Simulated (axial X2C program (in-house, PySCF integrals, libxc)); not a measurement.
## What spin–orbit coupling does to GaAt⁺

All values were computed with an in-house all-electron X2C program for linear molecules (integrals from PySCF). Spin-free means the one-electron spin-free X2C Hamiltonian; two-component (2c) means X2C with spin–orbit coupling and atomic mean-field two-electron Coulomb and Gaunt terms, so the difference of the two also holds small scalar two-electron terms. Basis: At dyall-cv3z [12s14p10d5f1g], Ga dyall-cv3z [9s9p7d4f1g] (cores contracted in-house); Gaussian nuclei, density fitting, unrestricted open shells. Masses: At 209.987 u, Ga 68.926 u.

Spin-free state: M_S = 1/2, Λ = 1 (beyond evenly filled blocks: π+α, π+β, π-α); fragments At + Ga+.

| level | Re (Å) | ωe (cm⁻¹) | De (eV) | μ (D) |
| --- | --- | --- | --- | --- |
| PBE0 | 3.146 | 101.6 | 0.692 | 6.17 |
| HF | 3.393 | 71.9 | 0.269 | 8.27 |
| MP2 | 3.224 | 90.9 | 0.540 | n/a |
| CCSD | 3.240 | 88.6 | 0.523 | n/a |
| CCSD(T) | 3.216 | 92.1 | 0.563 | n/a |
| PBE50 | 3.150 | 100.0 | 0.612 | 6.42 |

Correlated methods: 9 electrons correlated (number of frozen shells: At 5 s, 4 p, 3 d, 1 f; Ga 3 s, 2 p, 1 d), 295 virtual spin orbitals or spinors in MP2, 90 natural virtuals in coupled cluster.

Dipoles are positive if Ga is the positive end and refer to the centre of mass.

(1) Within this multiplet, which Ω should lie lowest by the rule for regular and inverted multiplets?

Two-component determinant lowest at the distance of the search:

Ω = 3/2 (⟨Sz⟩ = 0.50, ⟨Lz⟩ = 1.00 at HF); fragments At + Ga+.

```csv
level,Re (Å),ωe (cm⁻¹),De (eV),μ (D)
PBE0,3.162,101.0,0.803,5.85
HF,3.385,74.7,0.334,7.87
MP2,3.229,92.4,0.613,n/a
CCSD,3.241,90.2,0.589,n/a
CCSD(T),3.221,93.3,0.626,n/a
PBE50,3.160,100.5,n/a,6.09
```

(2) From the two tables, how do the constants change at the CCSD(T) level (2c against spin-free)?

Occupations by symmetry block were frozen at the best pattern of an incomplete PBE0 search. Dissociation energies refer to the lowest single-determinant-based atoms at the same level and basis. De is not given where an atomic determinant may have missed its ground term or J level, or where the truncated virtual space spoils (T). Density functionals use the spin component along the axis (collinear). CCSD and (T) use frozen natural virtuals with an MP2 correction for the truncation; (T) itself is uncorrected, so its De runs slightly low. The functionals have no current-density term, which raises determinants with orbital currents, atoms included. The atomic limit has a lower orbital projection than the molecule and lies lower at mean-field level, so De may be about a tenth of an eV too small. With the outer-core shells frozen, correlated bond lengths of heavy atoms tend to come out a few hundredths of an ångström too long. Under one Hamiltonian the search converged a single determinant, so lower ones may well exist.

Answers

(1) The open π shell holds three electrons, one hole, so the multiplet is inverted: Ω = Λ + 1/2 = 3/2. The PBE0 2c search agrees.

(2) At the CCSD(T) level Re goes up by 0.005 Å and ωe goes up by 1.2 cm⁻¹; De changes by 0.063 eV.

Time and hardware: 10 timed runs behind this (inputs of 2 atoms) took 5.1 to 27 s of wall time each (median 9.5 s), on one thread of AMD EPYC 7B13 (Zen 3). The hosts were shared, so the times are rough.
